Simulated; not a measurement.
Nudged elastic band run: BClFH$_{3}$O

input.yaml

```yaml
crystal:
  periodic: [false, false, false]
  atoms:
    - { symbol: B, position_ang: [0.070429, -0.557795, -0.11992] }
    - { symbol: F, position_ang: [0.058254, -0.836188, 1.177847] }
    - { symbol: Cl, position_ang: [1.612079, -0.421413, -0.942779] }
    - { symbol: O, position_ang: [-1.068085, -0.392185, -0.806669] }
    - { symbol: H, position_ang: [-1.852489, -0.485369, -0.253152] }
    - { symbol: H, position_ang: [0.259572, 2.358356, 0.816927] }
    - { symbol: H, position_ang: [0.147342, 1.951495, 1.450446] }
basis:
  gaussian: { orbitals: def2-SVP }
hamiltonian:
  xc: pbe0
  dispersion: d4
neb:
  order_check: false
  images: 6
  f_tol: 0.05
  max_iterations: 60
  climbing: false
  final_atoms:
    - { symbol: B, position_ang: [-0.01940964, 0.44548367, -0.42654421] }
    - { symbol: F, position_ang: [0.24053186, 0.03770489, 2.20678919] }
    - { symbol: Cl, position_ang: [1.31659034, -0.52803626, -1.04347275] }
    - { symbol: O, position_ang: [-1.29116098, 0.04165883, -0.50662264] }
    - { symbol: H, position_ang: [-1.39184544, -0.84910613, -0.86355417] }
    - { symbol: H, position_ang: [0.20857016, 1.54836155, 0.0077412] }
    - { symbol: H, position_ang: [0.16382569, 0.92083444, 1.94836338] }
  initial_path:
    images:
      - { positions_ang: [[0.070429, -0.557795, -0.11992], [0.058254, -0.836188, 1.177847], [1.612079, -0.421413, -0.942779], [-1.068085, -0.392185, -0.806669], [-1.852489, -0.485369, -0.253152], [0.259572, 2.358356, 0.816927], [0.147342, 1.951495, 1.450446]] }
      - { positions_ang: [[0.04924933, -0.40042633, -0.08374714], [0.03877966, -0.58653809, 1.32019873], [1.61155797, -0.31878727, -0.9351787], [-1.1120469, -0.28093055, -0.77711011], [-1.82274728, -0.58493775, -0.31636444], [0.28210324, 2.07785663, 0.7095107], [0.18020598, 1.71066435, 1.40539096]] }
      - { positions_ang: [[0.02806965, -0.24305766, -0.04757427], [0.01930533, -0.33688817, 1.46255046], [1.61103693, -0.21616154, -0.9275784], [-1.15600881, -0.1696761, -0.74755121], [-1.79300556, -0.68450651, -0.37957688], [0.30463449, 1.79735727, 0.60209439], [0.21306996, 1.46983371, 1.36033592]] }
      - { positions_ang: [[0.00688998, -0.08568899, -0.01140141], [-0.00016901, -0.08723826, 1.60490219], [1.6105159, -0.11353581, -0.9199781], [-1.19997071, -0.05842165, -0.71799232], [-1.76326384, -0.78407526, -0.44278933], [0.32716573, 1.5168579, 0.49467809], [0.24593395, 1.22900306, 1.31528088]] }
      - { positions_ang: [[-0.00594411, 0.05763654, -0.05520487], [0.02587069, 0.03760358, 1.75189393], [1.56830323, -0.1287677, -0.93436292], [-1.23183871, 0.00355604, -0.67512856], [-1.69745762, -0.83603771, -0.52998964], [0.31987975, 1.40114441, 0.37908012], [0.24828876, 1.08176584, 1.38641194]] }
      - { positions_ang: [[-0.01043262, 0.18691892, -0.17898465], [0.09742441, 0.03763735, 1.90352568], [1.48439893, -0.26185722, -0.97073287], [-1.2516128, 0.01625697, -0.61895992], [-1.59558689, -0.84039385, -0.64117782], [0.28277656, 1.45021679, 0.25530048], [0.2201344, 1.02812204, 1.57372909]] }
      - { positions_ang: [[-0.01492113, 0.3162013, -0.30276443], [0.16897814, 0.03767112, 2.05515744], [1.40049463, -0.39494674, -1.00710281], [-1.27138689, 0.0289579, -0.56279128], [-1.49371616, -0.84474999, -0.752366], [0.24567336, 1.49928917, 0.13152084], [0.19198005, 0.97447824, 1.76104624]] }
      - { positions_ang: [[-0.01940964, 0.44548367, -0.42654421], [0.24053186, 0.03770489, 2.20678919], [1.31659034, -0.52803626, -1.04347275], [-1.29116098, 0.04165883, -0.50662264], [-1.39184544, -0.84910613, -0.86355417], [0.20857016, 1.54836155, 0.0077412], [0.16382569, 0.92083444, 1.94836338]] }
```

Run as:

```bash
$ dft run input.yaml --threads 1 --pin off --max-ram 2048MiB --backend cpu --events-out ev --progress --plain --runs-dir out
```

Output, in part (warnings, iteration lines, the closing report on the highest movable image, with atoms numbered from 0):

```
NEB end point (image 0): max|allowed force component| = 1.821e-2 eV/Å (the criterion of neb.relax_end_points is 1.000e-2)
NEB end point (image 7): max|allowed force component| = 2.401e-2 eV/Å (the criterion of neb.relax_end_points is 1.000e-2)
NEB iter   1: max|band force component| = 4.903e0 eV/Å  barrier→ = 3.2361 eV  barrier← = 2.0369 eV  Δτ_max = 0.2000 Å  (207 SCF iters)
NEB iter   2: max|band force component| = 2.073e0 eV/Å  barrier→ = 2.3788 eV  barrier← = 1.1796 eV  Δτ_max = 0.2000 Å  (187 SCF iters)
NEB iter   3: max|band force component| = 1.787e0 eV/Å  barrier→ = 2.2827 eV  barrier← = 1.0835 eV  Δτ_max = 0.1116 Å  (182 SCF iters)
NEB iter   4: max|band force component| = 5.075e-1 eV/Å  barrier→ = 2.2295 eV  barrier← = 1.0303 eV  Δτ_max = 0.0559 Å  (175 SCF iters)
NEB iter   5: max|band force component| = 4.373e-1 eV/Å  barrier→ = 2.2144 eV  barrier← = 1.0152 eV  Δτ_max = 0.0886 Å  (181 SCF iters)
NEB iter   6: max|band force component| = 4.067e-1 eV/Å  barrier→ = 2.1489 eV  barrier← = 0.9497 eV  Δτ_max = 0.2000 Å  (171 SCF iters)
NEB iter   7: max|band force component| = 9.925e-1 eV/Å  barrier→ = 1.8506 eV  barrier← = 0.6514 eV  Δτ_max = 0.0986 Å  (171 SCF iters)
NEB iter   8: max|band force component| = 5.656e-1 eV/Å  barrier→ = 1.8513 eV  barrier← = 0.6521 eV  Δτ_max = 0.0989 Å  (177 SCF iters)
NEB iter   9: max|band force component| = 4.444e-1 eV/Å  barrier→ = 1.8845 eV  barrier← = 0.6853 eV  Δτ_max = 0.0983 Å  (176 SCF iters)
NEB iter  10: max|band force component| = 6.603e-1 eV/Å  barrier→ = 1.9553 eV  barrier← = 0.7560 eV  Δτ_max = 0.0497 Å  (172 SCF iters)
NEB iter  11: max|band force component| = 3.943e-1 eV/Å  barrier→ = 1.9710 eV  barrier← = 0.7718 eV  Δτ_max = 0.0498 Å  (175 SCF iters)
NEB iter  12: max|band force component| = 3.353e-1 eV/Å  barrier→ = 2.0002 eV  barrier← = 0.8009 eV  Δτ_max = 0.0501 Å  (178 SCF iters)
NEB iter  13: max|band force component| = 5.242e-1 eV/Å  barrier→ = 2.0030 eV  barrier← = 0.8038 eV  Δτ_max = 0.0249 Å  (176 SCF iters)
NEB iter  14: max|band force component| = 3.520e-1 eV/Å  barrier→ = 2.0058 eV  barrier← = 0.8066 eV  Δτ_max = 0.0496 Å  (181 SCF iters)
NEB iter  15: max|band force component| = 3.998e-1 eV/Å  barrier→ = 2.0129 eV  barrier← = 0.8136 eV  Δτ_max = 0.0496 Å  (177 SCF iters)
NEB iter  16: max|band force component| = 4.300e-1 eV/Å  barrier→ = 2.0258 eV  barrier← = 0.8266 eV  Δτ_max = 0.0497 Å  (176 SCF iters)
NEB iter  17: max|band force component| = 6.651e-1 eV/Å  barrier→ = 2.0352 eV  barrier← = 0.8360 eV  Δτ_max = 0.0251 Å  (176 SCF iters)
NEB iter  18: max|band force component| = 4.772e-1 eV/Å  barrier→ = 2.0415 eV  barrier← = 0.8422 eV  Δτ_max = 0.0501 Å  (179 SCF iters)
NEB iter  19: max|band force component| = 5.908e-1 eV/Å  barrier→ = 2.0585 eV  barrier← = 0.8593 eV  Δτ_max = 0.0244 Å  (176 SCF iters)
NEB iter  20: max|band force component| = 4.688e-1 eV/Å  barrier→ = 2.0636 eV  barrier← = 0.8644 eV  Δτ_max = 0.0496 Å  (174 SCF iters)
NEB iter  21: max|band force component| = 5.196e-1 eV/Å  barrier→ = 2.0662 eV  barrier← = 0.8670 eV  Δτ_max = 0.1001 Å  (170 SCF iters)
NEB iter  22: max|band force component| = 4.259e-1 eV/Å  barrier→ = 2.0551 eV  barrier← = 0.8559 eV  Δτ_max = 0.0994 Å  (170 SCF iters)
NEB iter  23: max|band force component| = 5.959e-1 eV/Å  barrier→ = 1.9593 eV  barrier← = 0.7600 eV  Δτ_max = 0.0508 Å  (174 SCF iters)
NEB iter  24: max|band force component| = 1.328e0 eV/Å  barrier→ = 1.9071 eV  barrier← = 0.7078 eV  Δτ_max = 0.0254 Å  (175 SCF iters)
NEB iter  25: max|band force component| = 3.372e-1 eV/Å  barrier→ = 1.8945 eV  barrier← = 0.6953 eV  Δτ_max = 0.0510 Å  (181 SCF iters)
NEB iter  26: max|band force component| = 9.546e-1 eV/Å  barrier→ = 1.9077 eV  barrier← = 0.7085 eV  Δτ_max = 0.0252 Å  (175 SCF iters)
NEB iter  27: max|band force component| = 3.215e-1 eV/Å  barrier→ = 1.8730 eV  barrier← = 0.6738 eV  Δτ_max = 0.0503 Å  (181 SCF iters)
NEB iter  28: max|band force component| = 1.476e-1 eV/Å  barrier→ = 1.7997 eV  barrier← = 0.6005 eV  Δτ_max = 0.1002 Å  (176 SCF iters)
NEB iter  29: max|band force component| = 5.439e-1 eV/Å  barrier→ = 1.5442 eV  barrier← = 0.3449 eV  Δτ_max = 0.0504 Å  (176 SCF iters)
NEB iter  30: max|band force component| = 3.876e-1 eV/Å  barrier→ = 1.4973 eV  barrier← = 0.2981 eV  Δτ_max = 0.0500 Å  (178 SCF iters)
NEB iter  31: max|band force component| = 4.058e-1 eV/Å  barrier→ = 1.5038 eV  barrier← = 0.3045 eV  Δτ_max = 0.0251 Å  (177 SCF iters)
NEB iter  32: max|band force component| = 1.279e-1 eV/Å  barrier→ = 1.5089 eV  barrier← = 0.3097 eV  Δτ_max = 0.0503 Å  (182 SCF iters)
NEB iter  33: max|band force component| = 3.685e-1 eV/Å  barrier→ = 1.5130 eV  barrier← = 0.3138 eV  Δτ_max = 0.0250 Å  (178 SCF iters)
NEB iter  34: max|band force component| = 1.912e-1 eV/Å  barrier→ = 1.5147 eV  barrier← = 0.3155 eV  Δτ_max = 0.0254 Å  (157 SCF iters)
NEB iter  35: max|band force component| = 2.230e-1 eV/Å  barrier→ = 1.5170 eV  barrier← = 0.3178 eV  Δτ_max = 0.0125 Å  (165 SCF iters)
NEB iter  36: max|band force component| = 6.576e-2 eV/Å  barrier→ = 1.5190 eV  barrier← = 0.3197 eV  Δτ_max = 0.0250 Å  (151 SCF iters)
NEB iter  37: max|band force component| = 4.465e-2 eV/Å  barrier→ = 1.5232 eV  barrier← = 0.3239 eV  Δτ_max = 0.0000 Å  (338 SCF iters)
Total energy: -17995.85244856 eV, -661.3353794576 hartree
Atom 0 at    -0.058226     0.381882    -0.150309 Å, force     0.017803     0.349550    -0.550248 eV/Å
Atom 1 at     0.195657     0.035955     1.809677 Å, force     0.118526     0.225680     0.495283 eV/Å
Atom 2 at     1.368305    -0.483518    -0.747651 Å, force    -0.056297    -0.060188    -0.213577 eV/Å
Atom 3 at    -1.323031     0.025172    -0.411489 Å, force    -0.021781    -0.005457    -0.143964 eV/Å
Atom 4 at    -1.402610    -0.812183    -0.879544 Å, force     0.004664    -0.109646     0.052280 eV/Å
Atom 5 at     0.105018     1.548569     0.221121 Å, force     0.010423    -0.071132    -0.318300 eV/Å
Atom 6 at     0.341989     0.921023     1.480896 Å, force    -0.073338    -0.328808     0.678526 eV/Å
Dipole moment:    -0.109213     0.042463    -0.081787 e Å
```

The forces met the threshold. The profile has 2 maxima (images 2, 6) with wells between them (image 3): this band takes more than one step, which may be the mechanism or a detour left from its start path. A structure lower than the first end lies on the path between it and the top, so the climb from that side starts below the end, which may itself be a saddle point or a shallow side well. No image climbed, so the highest image needn't sit at the top of the path. The orbitals stay closed-shell, which can raise the energy where a bond breaks towards radicals; this wasn't checked here.

Final band (atoms are numbered from 1 in the order of the input):

```
image  path coordinate (Å)  energy (eV)  B1–F2 (Å)  H6–H7 (Å)  B1–H6 (Å)
    0                 0.00         0.00       1.33       0.76       3.07
    1                 0.81         0.17       1.32       0.76       3.05
    2                 1.62         0.18       1.32       0.76       3.07
    3                 2.43        -0.02       1.32       0.76       3.00
    4                 3.24         0.14       1.32       0.76       2.28
    5                 4.04         1.26       1.43       0.83       1.59
    6                 4.85         1.52       2.01       1.43       1.24
    7                 5.66         1.20       2.68       2.04       1.21
```

The run took 8.7 min on 1 thread of Arm Neoverse V1, on a shared host, peak memory 0.17 GiB.
